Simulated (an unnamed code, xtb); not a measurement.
CH5AlO3: which of two structures lies lower

Structure a: a singlet given by its coordinates. Structure b: `O[CH2][Al]([OH])[OH]`, a singlet. Both are isolated molecules in the gas phase, relaxed with PBE0-D4/def2-SVP; the shapes shown needn't be the lowest conformers.

a (Å):

```yaml
atoms:
  - { symbol: C, position_ang: [-0.8826, 1.4941, -0.8375] }
  - { symbol: Al, position_ang: [-1.5408, -0.6133, 0.0835] }
  - { symbol: O, position_ang: [-2.3028, 1.0993, -0.6268] }
  - { symbol: O, position_ang: [-0.1755, 0.4667, -0.3325] }
  - { symbol: O, position_ang: [-2.0956, -1.6309, -1.1820] }
  - { symbol: H, position_ang: [-2.7473, 0.9241, -1.4692] }
  - { symbol: H, position_ang: [-0.7470, 1.6664, -1.9248] }
  - { symbol: H, position_ang: [-0.7567, 2.4467, -0.2905] }
  - { symbol: H, position_ang: [-1.7955, -0.9735, 1.5997] }
  - { symbol: H, position_ang: [-2.3508, -2.5492, -1.0949] }
```

Close contacts (Å): C1–O3 1.49, C1–O4 1.35, Al2–O3 2.00, Al2–O4 1.79, Al2–O5 1.72, C1–H7 1.11, C1–H8 1.11, Al2–H9 1.58, O3–H6 0.97, O5–H10 0.96.

b (Å):

```xyz
10

C    -2.4845    2.2623    0.7642
Al   -1.2424    2.3579   -0.7480
O    -2.5263    0.9448    1.2895
O    -0.1157    1.0838   -0.6473
O    -1.2957    3.5504   -1.9526
H    -1.6379    0.5765    1.2313
H    -3.5048    2.5299    0.4371
H    -2.2372    3.0125    1.5467
H     0.6004    0.8090   -1.2184
H    -0.7416    3.6971   -2.7183
```

Energies in hartree; the thermal terms are from PBE0-D4/def2-SVP harmonic frequencies (ideal gas, rigid rotor, one conformer each, 298.15 K, 1 atm) and include the zero-point energy:

```
                              a           b
E, CCSD(T)/def2-SVP  −507.923057  −507.907415
    E, MP2/def2-SVP  −507.872186  −507.858291
  E, MP2/def2-TZVPP  −508.496690  −508.493794
  zero-point energy     0.068634     0.068708
       H(298 K) − E     0.076271     0.077670
       G(298 K) − E     0.038606     0.036546
```

Q: Correct the CCSD(T) difference for the basis set by the MP2 change, then work out ΔE, ΔE₀, ΔH and ΔG for a → b in kcal/mol (1 Eh = 627.51 kcal/mol) and the equilibrium ratio [b]/[a].

A: 1. Differences b − a: CCSD(T) +0.015642, MP2 in the small set +0.013895, MP2 in the large set +0.002896 Eh.
2. ΔE = +0.015642 + (+0.002896 − (+0.013895)) = +0.004643 Eh = +2.91 kcal/mol.
3. ΔE₀ = ΔE + ΔZPE = +0.004643 + (+0.000074) Eh = +2.96 kcal/mol.
4. ΔH = ΔE + (+0.001399) Eh = +3.79 kcal/mol.
5. ΔG = ΔE + (−0.002060) Eh = +1.62 kcal/mol, so ΔS = (ΔH − ΔG)/T = +30.5 J/(mol K).
6. kT = 0.9442 mEh, so K = [b]/[a] = exp(−ΔG/kT) = exp(−2.74) ≈ 0.065.

Structure a is favoured at this temperature. An error of 1 kcal/mol in ΔG would change K by a factor of 5.4. The basis-set step is large, which makes the value less sure. Mirror images and further conformers aren't counted.

Other levels gave ΔE = +8.7 (PBE0-D4/def2-SVP); +9.5 (HF/def2-SVP); +8.7 (MP2/def2-SVP); +9.8 (CCSD(T)/def2-SVP) kcal/mol. The correlated steps freeze 9 core orbitals. Programs: unnamed code.
